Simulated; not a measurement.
Reactions of CH6AlFO2Si (`[OH][AlH][CH2]O[SiH2]F`).

Isolated molecules relaxed with PBE0-D4/def2-TZVP; ΔE leaves out vibrations. CCSD(T)/CBS is the MP2 limit (def2-TZVPP, def2-QZVPP) plus CCSD(T) − MP2 in def2-TZVPP, frozen cores. This one scheme is used for every species. DFT in def2-TZVPP. Elements past krypton have def2 core potentials. For I outer-core shells are correlated without core-valence functions, which leaves a few kJ/mol of doubt a bond. Each species was taken in one conformer, which may not be the lowest.

```json
{"reaction": "`[OH][AlH][CH2]O[SiH2]F` + `O[SiH3]` → `[OH][AlH][CH2]O[SiH3]` + `O[SiH2]F`", "CCSD(T)/CBS(def2) (kcal/mol)": "-1.7"}
{"reaction": "`[OH][AlH][CH2]O[SiH2]F` + `CN[SiH3]` → `[OH][AlH][CH2]N[SiH3]` + `CO[SiH2]F`", "CCSD(T)/CBS(def2) (kcal/mol)": "?"}
{"reaction": "`[OH][AlH][CH2]O[SiH2]F` + `C#CCOC` → `COC[SiH2]F` + `C#CO[CH2][AlH][OH]`", "CCSD(T)/CBS(def2) (kcal/mol)": "38.3"}
{"reaction": "`[OH][AlH][CH2]O[SiH2]F` + HI → `F[SiH2]OCI` + `[OH][AlH2]`", "CCSD(T)/CBS(def2) (kcal/mol)": "4.0"}
{"reaction": "`[OH][AlH][CH2]O[SiH2]F` + `C=N` → `N=[CH][AlH][OH]` + `CO[SiH2]F`", "CCSD(T)/CBS(def2) (kcal/mol)": "-3.5"}
{"reaction": "`[OH][AlH][CH2]O[SiH2]F` + H₂S → `[OH][AlH][SH]` + `CO[SiH2]F`", "CCSD(T)/CBS(def2) (kcal/mol)": "?"}
```

(1) Fill in the missing values. (Best estimate.)

Largest T1 diagnostic: 0.014, for `C#CO[CH2][AlH][OH]`.

Results:

(1) The program gave: `[OH][AlH][CH2]O[SiH2]F` + `CN[SiH3]` → `[OH][AlH][CH2]N[SiH3]` + `CO[SiH2]F`: -2.9 kcal/mol; `[OH][AlH][CH2]O[SiH2]F` + H₂S → `[OH][AlH][SH]` + `CO[SiH2]F`: -33.2 kcal/mol.

Wall times of runs on species here (2 to 13 atoms): PBE0-D4/def2-TZVPP single point (17 runs), 0.25 to 5.5 s each on 2 to 4 threads, plus one NVIDIA H100 GPU for one of the runs; PBE0-D4/def2-TZVP vibrational analysis (12 runs), 2.9 s to 2.8 min each on 2 to 4 threads. They ran on various AMD EPYC, Arm Neoverse and Intel Xeon processors (where recorded). Some hosts and some GPUs were shared, so the times are rough. The program was a development build.
